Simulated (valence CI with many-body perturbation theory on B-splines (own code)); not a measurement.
**Level structure of Bh²⁺**

Calculated by valence CI with perturbative core correlation (CI+MBPT): five valence electrons over a frozen Dirac-Fock core [Rn] 5f14, radial functions for each j: 7 s, 7 p, 8 d, 6 f, 4 g, 1 h, with the one-electron correlation potential Σ1 (screened to all orders), the two-electron term Σ2, the three-electron term Σ3, Breit, model QED; selected single and double excitations, second order for the rest, scaled by the run's own slope (own B-spline code, finite nucleus).

No measured levels were compared; by estimate terms of the open shell hold to 2 to 4 % of their energy, and close levels can change places; different configurations can be misplaced against each other by 1,000 to 8,000 cm⁻¹. Among the levels kept, up to 2100 cm⁻¹ of a level comes from second order outside the variational space, and about a tenth of that is noise between levels of different J, which matters for small intervals. Only levels of the ground parity were solved; by the run's estimate the other parity begins above the list, which can be wrong where configurations are misplaced.

Levels 1 to 32 of 32, with energies above the lowest level, (6d3/2^4 7s) J=1/2. "Leading %" is the weight of the configuration and term that name the level; weights of strongly mixed levels are sums over their largest components and can fall short, so below about 35 % the name and the second component can differ from the true leading terms, or belong to a minority configuration. In the jj column 3d3/2^4 stands for four electrons in 3d with j = 3/2. Lifetimes count E1, E2, E3, M1 and M2 decay at the calculated energies, and are blank where another channel may lead or the interval is too uncertain; long ones can be off by a factor of two.

```csv
No.,Configuration,Term,J,E (eV),Leading %,Lifetime,Second component,g,Leading jj
1,6d4.7s,6D,1/2,0.0000,47,,37 % 6d4.7s 4P,2.863,6d3/2^4 7s (65 %)
2,6d4.7s,6D,3/2,0.8135,56,102 ms,20 % 6d4.7s 4P,1.653,6d3/2^3 6d5/2 7s (65 %)
3,6d3.7s2,4F,3/2,0.9760,45,372 ms,19 % 6d3.7s2 2D,0.787,6d3/2^3 7s^2 (58 %)
4,6d4.7s,6D,5/2,1.457,77,194 ms,6 % 6d4.7s 4F,1.565,6d3/2^3 6d5/2 7s (45 %)
5,6d4.7s,6D,7/2,1.826,66,914 ms,16 % 6d4.7s 4F,1.469,6d3/2^3 6d5/2 7s (42 %)
6,6d3.7s2,4F,5/2,1.918,20,107 ms,17 % 6d5 4P,1.394,6d3/2^4 6d5/2 (34 %)
7,6d4.7s,6D,1/2,1.973,36,26.6 ms,13 % 6d4.7s 2P,2.186,6d3/2^2 6d5/2^2 7s (30 %)
8,6d4.7s,6D,9/2,2.017,47,11.5 s,31 % 6d4.7s 4F,1.401,6d3/2^3 6d5/2 7s (55 %)
9,6d3.7s2,4P,3/2,2.243,24,68.8 ms,18 % 6d4.7s 4P,1.472,6d3/2^2 6d5/2 7s^2 (42 %)
10,6d3.7s2,4F,5/2,2.264,41,53.5 ms,14 % 6d5 6S,1.302,6d3/2^2 6d5/2 7s^2 (44 %)
11,6d4.7s,4H,7/2,2.738,21,,19 % 6d3.7s2 2G,0.951,6d3/2^3 6d5/2 7s (47 %)
12,6d3.7s2,4F,7/2,2.804,26,,14 % 6d4.7s 4H,1.133,6d3/2^3 6d5/2 7s (28 %)
13,6d4.7s,4G,5/2,2.828,26,106 ms,10 % 6d5 2F,0.927,6d3/2^3 6d5/2 7s (52 %)
14,6d4.7s,4D,1/2,2.977,37,26.7 ms,20 % 6d4.7s 2P,1.149,6d3/2^3 6d5/2 7s (38 %)
15,6d4.7s,4D,3/2,3.035,30,53.2 ms,19 % 6d4.7s 4F,0.973,6d3/2^3 6d5/2 7s (47 %)
16,6d3.7s2,2G,9/2,3.124,34,,22 % 6d3.7s2 2H,1.099,6d3/2^2 6d5/2 7s^2 (68 %)
17,6d4.7s,2F,5/2,3.168,11,72.9 ms,11 % 6d5 2F,1.186,6d3/2^3 6d5/2^2 (27 %)
18,6d4.7s,4H,9/2,3.295,32,44.0 ms,29 % 6d4.7s 6D,1.206,6d3/2^2 6d5/2^2 7s (51 %)
19,6d4.7s,4G,7/2,3.360,20,60.0 ms,15 % 6d3.7s2 4F,1.116,6d3/2^2 6d5/2^2 7s (32 %)
20,6d5,6S,5/2,3.457,41,31.7 ms,17 % 6d4.7s 4P,1.656,6d3/2^2 6d5/2^3 (25 %)
21,6d4.7s,4H,11/2,3.848,54,96.1 ms,32 % 6d4.7s 4G,1.186,6d3/2^2 6d5/2^2 7s (87 %)
22,6d4.7s,2D,3/2,3.872,19,21.1 ms,17 % 6d3.7s2 4F,0.944,6d3/2 6d5/2^2 7s^2 (28 %)
23,6d3.7s2,2P,1/2,3.907,38,15.1 ms,16 % 6d3.7s2 4P,1.507,6d3/2^2 6d5/2 7s^2 (51 %)
24,6d4.7s,4G,9/2,3.934,17,76.9 ms,11 % 6d5 4G,1.157,6d3/2^2 6d5/2^2 7s (42 %)
25,6d3.7s2,4P,5/2,3.953,14,,11 % 6d5 4D,1.219,6d3/2^2 6d5/2^2 7s (38 %)
26,6d4.7s,4G,5/2,3.991,34,,9 % 6d5 2F,0.930,6d3/2^2 6d5/2^2 7s (56 %)
27,6d4.7s,4H,7/2,4.059,29,27.1 ms,14 % 6d4.7s 4G,1.052,6d3/2^2 6d5/2^2 7s (55 %)
28,6d4.7s,4D,1/2,4.097,33,10.2 ms,19 % 6d5 4D,0.929,6d3/2^2 6d5/2^2 7s (56 %)
29,6d4.7s,4D,7/2,4.225,26,31.4 ms,17 % 6d5 4D,1.203,6d3/2^2 6d5/2^2 7s (32 %)
30,6d4.7s,4H,13/2,4.286,72,1.57 s,25 % 6d4.7s 2I,1.190,6d3/2^2 6d5/2^2 7s (86 %)
31,6d4.7s,4D,3/2,4.290,33,11.8 ms,33 % 6d4.7s 4F,0.950,6d3/2^2 6d5/2^2 7s (67 %)
32,6d3.7s2,2G,7/2,4.446,35,19.9 ms,10 % 6d4.7s 2G,1.045,6d3/2 6d5/2^2 7s^2 (43 %)
```

Where two levels of one J and parity lie close, their mixing, g and order are uncertain.

The ionisation energy to 6d4 3P_0 of the next ion comes out as 26.583 eV (NIST: 26.7 ± 0.5 eV (semi-empirical)). All 32 levels together are meant to be complete up to 4.469 eV.

The run behind this took 5 min on one thread of Arm Neoverse V1. The host was shared with other jobs.
